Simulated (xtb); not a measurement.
AlF₄, doublet, geometry from GFN2-xTB of the parent state (such geometries of metal compounds can be far from the true shape) (a state made from the parent by changing its charge; the spin is typed, not shown lowest).

Here is a job for xtb.
```
$ xtb mol.xyz --gfn 0 --chrg 0 --uhf 1 --json

# file mol.xyz
5

Al    -0.00000000     0.00000000    -0.00000000
F      1.58679882    -0.29963334    -0.47610446
F      0.00001338     0.79617763     1.48340395
F     -0.75975736     0.96255905    -1.15353150
F     -0.82705485    -1.45910335     0.14623202
```

### Question
What does this run give for the partial charges in atom order, total energy?

### Answer

- partial charges in atom order = Al1 0.52, F2 -0.13, F3 -0.13, F4 -0.13, F5 -0.13
- total energy = -16.9428 Eh
